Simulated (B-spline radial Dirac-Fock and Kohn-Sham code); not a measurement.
The computed values come from an atomic code on a B-spline grid: relativistic Hartree-Fock (Dirac-Fock) wave functions, averaged over the configuration.

Question: This computed X-ray form factor belongs to an atom or ion in its tabulated ground configuration. Which?

```
sin θ/λ (Å⁻¹)      f₀
         0.15  75.679
          0.2  74.682
         0.25  73.435
          0.3  71.965
          0.5  64.459
          0.8  51.717
          1.4  33.756
          3.5  13.222
            6   7.182
```

Answer: Ds³³⁺, with 77 electrons in [Xe] 4f14 5d9. f₀ tends to the number of electrons as s goes to zero, which the first rows give only roughly, and the rate of fall reflects the nuclear charge, 110.

Question: This computed X-ray form factor belongs to an atom or ion in its tabulated ground configuration. Which?

```
sin θ/λ (Å⁻¹)      f₀
         0.15  87.311
         0.25  78.492
          0.4  65.790
          0.5  59.058
          0.9  41.417
            1  38.370
          1.6  25.324
            2  19.663
          3.5  11.481
```

Answer: Cf⁴⁺, with 94 electrons in [Rn] 5f8. f₀ tends to the number of electrons as s goes to zero, which the first rows give only roughly, and the rate of fall reflects the nuclear charge, 98.

Question: This computed X-ray form factor belongs to an atom or ion in its tabulated ground configuration. Which?

```
sin θ/λ (Å⁻¹)     f₀
         0.15  5.912
          0.2  5.844
          0.5  5.120
          1.4  2.423
          1.6  2.079
          1.8  1.829
          2.5  1.379
          3.5  1.067
            4  0.928
```

Answer: K¹³⁺, with 6 electrons in [He] 2s2 2p2. f₀ tends to the number of electrons as s goes to zero, which the first rows give only roughly, and the rate of fall reflects the nuclear charge, 19.
